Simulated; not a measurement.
Isomers of C$_{3}$H$_{7}$NSi, relaxed with PBE0-D4/def2-TZVP; electronic energies, one conformer each and not always the lowest. Functionals use def2-TZVPP; CBS adds triple-zeta CCSD(T) − MP2 to the MP2 limit of def2-TZVPP and def2-QZVPP.

(1) Order them by energy at frozen-core CCSD(T)/CBS, lowest first. (Estimate.)
A. `CC([SiH3])=C=N`
B. `C[SiH](C)C#N`
C. `C=C[SiH]1CN1`
D. `[SiH3]N=C1CC1`
E. `C[SiH2]C1C=N1`
F. `CC[SiH2]C#N`
G. `C=C=C(N)[SiH3]`
H. `C=C1[SiH2]N1C`

(2) How do PBE-D4, MP2/CBS(def2), HF/CBS(def2), B3LYP-D4 place them (kcal/mol, against `C[SiH](C)C#N`)? (Estimate.)

## Answers

(1) B (0.0 kcal/mol), F (14.0 kcal/mol), A (47.4 kcal/mol), C (49.2 kcal/mol), D (56.0 kcal/mol), H (60.1 kcal/mol), G (61.2 kcal/mol), E (63.4 kcal/mol).

(2) The program gave:
| isomer | PBE-D4 | MP2/CBS(def2) | HF/CBS(def2) | B3LYP-D4 |
| --- | --- | --- | --- | --- |
| `CC([SiH3])=C=N` | 37.5 | 49.2 | 48.5 | 41.2 |
| `C=C=C(N)[SiH3]` | 52.0 | 64.4 | 63.9 | 55.4 |
| `[SiH3]N=C1CC1` | 47.0 | 57.3 | 56.2 | 51.6 |
| `C[SiH2]C1C=N1` | 56.8 | 64.5 | 70.0 | 62.8 |
| `C=C[SiH]1CN1` | 43.0 | 50.8 | 56.3 | 47.9 |
| `C=C1[SiH2]N1C` | 50.0 | 60.5 | 65.8 | 55.6 |
| `CC[SiH2]C#N` | 14.0 | 14.6 | 13.3 | 14.0 |

B3LYP here is the variant with VWN-RPA as its local correlation; programs differ in this.

Wall times of runs on species here (12 atoms): PBE-D4/def2-TZVPP single point (8 runs), 0.95 to 3.1 s each; PBE0-D4/def2-TZVP vibrational analysis (6 runs), 60 s to 2.6 min each. They ran on 4 threads of various AMD EPYC, Arm Neoverse and Intel Xeon processors (where recorded). Some hosts were shared, and the program was a development build.
